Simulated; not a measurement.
One change: `C[Si](F)(Cl)C#N` becomes `C[Si](F)(F)Cl`.

PBE0-D4/def2-TZVP geometries, multiplicity 1.

| property | `C[Si](F)(Cl)C#N` |
| --- | --- |
| HOMO energy (PBE/def2-TZVPP) / eV | -8.34 |
| ideal-gas entropy at 298 K and 1 bar (rigid rotor, harmonic PBE0-D4/def2-TZVP) / J/(mol·K) | 364 |
| LUMO energy (B3LYP/def2-TZVPP) / eV | -1.23 |
| size of the dipole moment (PBE/def2-TZVPP) / D | 3.54 |
| HOMO energy (ωB97M-V/def2-TZVPP) / eV | -12.09 |
| HOMO–LUMO gap (PBE0/def2-TZVPP) / eV | 8.79 |

(1) Give the same properties after the change, and the shifts. (Estimate.)

Results:

(1) Computed: 
```tsv
property	`C[Si](F)(F)Cl`	shift
HOMO energy (PBE/def2-TZVPP) / eV	-8.19	0.15
ideal-gas entropy at 298 K and 1 bar (rigid rotor, harmonic PBE0-D4/def2-TZVP) / J/(mol·K)	336	-28
LUMO energy (B3LYP/def2-TZVPP) / eV	0.54	1.77
size of the dipole moment (PBE/def2-TZVPP) / D	2.18	-1.36
HOMO energy (ωB97M-V/def2-TZVPP) / eV	-11.91	0.18
HOMO–LUMO gap (PBE0/def2-TZVPP) / eV	10.54	1.75
```

With PBE0 the HOMO rises by 0.17 eV and the LUMO rises by 1.92 eV, so the gap widens by about 1.75 eV. PBE moves the HOMO by 0.15 eV and ωB97M-V by 0.18 eV. The zero-point energy changes by -14.5 kJ/mol with -3 modes. Dipoles are sizes alone; their direction can turn.

B3LYP here is the variant with VWN-RPA as its local correlation; programs differ in this.

Positive LUMOs are unbound, so they and the gaps depend on the basis.

Wall times of runs on species here (8 to 9 atoms): PBE0-D4/def2-TZVPP single point (2 runs), 1.6 to 5.5 s each on 2 to 4 threads; PBE0-D4/def2-TZVP vibrational analysis (2 runs), 60 s to 1.8 min each on 2 to 4 threads, plus one NVIDIA H100 GPU for one of the runs. They ran on AMD EPYC 7R13 or Intel Xeon Platinum 8488C. The hosts and some GPUs were shared, and the program was a development build.
